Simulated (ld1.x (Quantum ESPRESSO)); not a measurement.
Cutoff test, neodymium, PAW

ld1.x (Quantum ESPRESSO) 7.5 input, shortened:

```
&input
   title='Nd', zed=60., rel=1, dft='PBE', iswitch=3,
   config='[Xe] 4f3.5 5d0.5 6s2 6p0'
 /
 &inputp
   pseudotype=3, lpaw=.true., tm=.true., lloc=-2, rcloc=1.30,
   nlcc=.true., new_core_ps=.true., rcore=1.15,
   which_augfun='BESSEL', rmatch_augfun=1.05
 /
8
5S  1  0   2.00   0.00  2.15  2.50  0.0
6S  2  0   2.00   0.00  2.15  2.50  0.0
5P  2  1   6.00   0.00  2.25  2.40  0.0
6P  3  1   0.00   0.00  2.25  2.40  0.0
5D  3  2   0.50   0.00  2.25  2.65  0.0
5D  3  2   0.00   0.75  2.25  2.65  0.0
4F  4  3   3.50   0.00  1.30  1.70  0.0
4F  4  3   0.00   2.75  1.30  1.70  0.0
 &test
   configts(1)='4f3.5 5s2 5p6 5d0.5 6s2 6p0'
 /
```

The pseudo-atom Hamiltonian at the reference potential is diagonalised in spherical Bessel functions j_l(qr) that vanish at 20 bohr, with q² up to the cutoff. All-electron valence levels (Ry): 5s -3.0902, 6s -0.2720, 5p -1.7170, 6p -0.0954, 5d -0.1774, 4f -0.3057.

Problem. How do the lowest levels (Ry) of each channel move with the cutoff, and are there ghosts?

Solution.

```
cutoff (Ry)     s #1     s #2     s #3     p #1     p #2     d #1     f #1  Σ f·Δε (mRy)
          8  -3.0882  -0.2622   0.0024  -1.6877  -0.0866  -0.1576   0.0905        1596.7
         12  -3.0900  -0.2703   0.0009  -1.7148  -0.0920  -0.1762   0.0905        1404.7
         15  -3.0901  -0.2715   0.0006  -1.7168  -0.0942  -0.1772   0.0905        1390.0
         21  -3.0903  -0.2720   0.0006  -1.7169  -0.0953  -0.1773   0.0904        1387.8
         25  -3.0903  -0.2720   0.0006  -1.7170  -0.0953  -0.1774   0.0888        1381.2
         35  -3.0903  -0.4164  -0.2720  -1.7170  -0.0954  -0.1774  -0.2773          99.7
         45  -3.0903  -0.5115  -0.2720  -1.7170  -0.0954  -0.1774  -0.3042           5.5
         50  -3.0903  -0.5155  -0.2720  -1.7170  -0.0954  -0.1774  -0.3049           3.2
         60  -3.0903  -0.5157  -0.2720  -1.7170  -0.0954  -0.1774  -0.3050           2.6
         70  -3.0903  -0.5165  -0.2720  -1.7170  -0.0954  -0.1774  -0.3055           0.9
         90  -3.0903  -0.5187  -0.2720  -1.7170  -0.0954  -0.1774  -0.3056           0.3
        400  -3.0903  -0.5189  -0.2720  -1.7170  -0.0954  -0.1774  -0.3057           0.0
```

Result: ghost state, extra bound levels that the all-electron valence spectrum of the same l lacks: s at -7.1 eV (a true bound ghost makes a file unfit for plane-wave use); 10 mRy is reached at 45 Ry and 1 mRy at 70 Ry.

Test run stopped at test 1 of 7 (negative rho).

The run behind this took 1.4 s of wall time on one thread (processor not recorded).
